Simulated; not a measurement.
Cost and result for the atomization energy of CH$_{8}$OSSi$_{2}$ (`C[SiH](S)O[SiH3]`) (13 atoms, 12 bonds).

```tsv
atom	x (Å)	y (Å)	z (Å)
C1	-0.787	0.687	-1.813
Si2	-0.907	-0.269	-0.230
S3	-1.571	1.116	1.263
O4	0.541	-0.918	0.171
Si5	1.859	-0.578	1.087
H6	-0.394	0.049	-2.608
H7	-1.768	1.056	-2.120
H8	-0.117	1.544	-1.701
H9	-1.864	-1.397	-0.318
H10	-1.785	0.172	2.195
H11	2.388	0.773	0.766
H12	1.517	-0.636	2.531
H13	2.889	-1.599	0.779
```

Charge 0, multiplicity 1. The geometry is a stationary point of PBE0-D4/def2-TZVP. It is one conformer, not always the lowest. Program: an electronic-structure code. All runs use 4 threads of an Arm Neoverse V1 on a shared host. Times are those of one run each, without the atoms' runs, and a repeat can differ threefold. Electronic energies, without spin–orbit coupling; frozen cores. CCSD(T)/CBS adds CCSD(T) − MP2 in def2-TZVPP to the MP2 limit, and its time is that of the two runs behind it. T1 = 0.011. B3LYP takes the VWN-RPA correlation (the form of Gaussian; ORCA's B3LYP/G).

CCSD(T)/CBS is a level of theory with its own doubt, some kJ/mol a heavy atom from the limit and from the frozen cores, so smaller differences don't rank the functionals.

```tsv
level	functions	wall time
PBE-D4/def2-TZVPP (with forces)	300	4.2 s
PBE0-D4/def2-TZVPP	300	6.5 s
r2SCAN-D4/def2-TZVPP (with forces)	300	8.5 s
B3LYP-D4/def2-TZVPP (with forces)	300	10 s
B2PLYP/def2-TZVPP	300	11 s
ωB97X-V/def2-TZVPP	300	15 s
ωB97M-V/def2-TZVPP (with forces)	300	23 s
MP2/def2-QZVPP	564	42 s
CCSD(T)/def2-TZVPP	300	6.6 min
CCSD(T)/CBS(def2)	–	7.3 min
```

**Question.** What atomization energy does each give, and how far from CCSD(T)/CBS? (An estimate is asked.)

**Answer.** The program gave:
```
                             level  atomization (kJ/mol)  difference from CCSD(T)/CBS  per bond
   PBE-D4/def2-TZVPP (with forces)                4553.0                        -20.3      -1.7
                PBE0-D4/def2-TZVPP                4517.2                        -56.1      -4.7
r2SCAN-D4/def2-TZVPP (with forces)                4564.5                         -8.8      -0.7
 B3LYP-D4/def2-TZVPP (with forces)                4548.1                        -25.2      -2.1
                 B2PLYP/def2-TZVPP                4497.4                        -75.9      -6.3
                ωB97X-V/def2-TZVPP                4586.4                         13.1       1.1
  ωB97M-V/def2-TZVPP (with forces)                4577.5                          4.2       0.3
                    MP2/def2-QZVPP                4560.1                        -13.2      -1.1
                CCSD(T)/def2-TZVPP                4449.2                       -124.1     -10.3
                 CCSD(T)/CBS(def2)                4573.3                          0.0       0.0
```

From PBE to PBE0 (25 % exact exchange), in def2-TZVPP and without D4, the atomization energy moves by −31.2 kJ/mol: exact exchange takes away binding that semilocal exchange gives to molecules. In def2-TZVPP, CCSD(T) changes the Hartree–Fock value by +1019.1 kJ/mol (the triples alone add +51.7 kJ/mol) and MP2 changes it by +1055.5 kJ/mol; breaking electron pairs costs correlation energy, which Hartree–Fock lacks. The D4 term adds +53.2 kJ/mol with B3LYP and +28.4 kJ/mol with PBE0; it sums over pairs of atoms, weighted by their polarisabilities, and B3LYP, whose exchange is more repulsive, gets the larger term.
